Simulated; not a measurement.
Valence configurations of neutral mendelevium (all share [Rn]). Calculated with a radial shooting solver on a logarithmic mesh with Libxc functionals: scalar-relativistic Kohn-Sham, PBEsol, spin-polarised, spherical densities, point nucleus; open shells are filled with parallel spins first (spin-orbit coupling, left out, can overturn this in heavy ions). Energies are relative to 5f13 7s2; eigenvalues in eV for spin up.

[
 {"valence": "5f13 7s2", "E (eV)": "0.000", "moment (Bohr magnetons)": "1", "e(5f)": "-5.686", "e(6d)": "-", "e(7p)": "-", "e(7s)": "-4.134"},
 {"valence": "5f12 6d1 7s2", "E (eV)": "6.391", "moment (Bohr magnetons)": "3", "e(5f)": "-10.901", "e(6d)": "-1.760", "e(7p)": "-", "e(7s)": "-5.222"},
 {"valence": "5f12.5 6d0.5 7s2", "E (eV)": "2.802", "moment (Bohr magnetons)": "2", "e(5f)": "-8.391", "e(6d)": "-1.138", "e(7p)": "-", "e(7s)": "-4.773"},
 {"valence": "5f13 7s1.5 7p0.5", "E (eV)": "1.563", "moment (Bohr magnetons)": "2", "e(5f)": "-6.680", "e(6d)": "-", "e(7p)": "-1.435", "e(7s)": "-4.982"},
 {"valence": "5f14 7s1", "E (eV)": "0.556", "moment (Bohr magnetons)": "1", "e(5f)": "-0.623", "e(6d)": "-", "e(7p)": "-", "e(7s)": "-3.325"},
 {"valence": "5f13 6d2", "E (eV)": "6.929", "moment (Bohr magnetons)": "3", "e(5f)": "-5.825", "e(6d)": "-1.074", "e(7p)": "-", "e(7s)": "-"},
 {"valence": "5f12.5 6d1.5 7s1", "E (eV)": "5.582", "moment (Bohr magnetons)": "4", "e(5f)": "-7.894", "e(6d)": "-1.317", "e(7p)": "-", "e(7s)": "-5.074"},
 {"valence": "5f13 6d1 7s1", "E (eV)": "3.132", "moment (Bohr magnetons)": "3", "e(5f)": "-5.652", "e(6d)": "-0.883", "e(7p)": "-", "e(7s)": "-4.712"},
 {"valence": "5f12 7s2 7p1", "E (eV)": "7.311", "moment (Bohr magnetons)": "3", "e(5f)": "-13.614", "e(6d)": "-", "e(7p)": "-2.139", "e(7s)": "-6.575"},
 {"valence": "5f11.5 6d2.5 7s1", "E (eV)": "12.661", "moment (Bohr magnetons)": "6", "e(5f)": "-12.382", "e(6d)": "-2.166", "e(7p)": "-", "e(7s)": "-5.606"}
]

NIST lists [Rn] 5f13 7s2 as the ground configuration; this level of theory agrees among the configurations tried. The energies are those of spherical high-spin densities, not of single terms.

Time and hardware: 10 timed runs behind this took 0.55 to 1.3 s of wall time each (median 0.56 s), on one thread (processor not recorded).
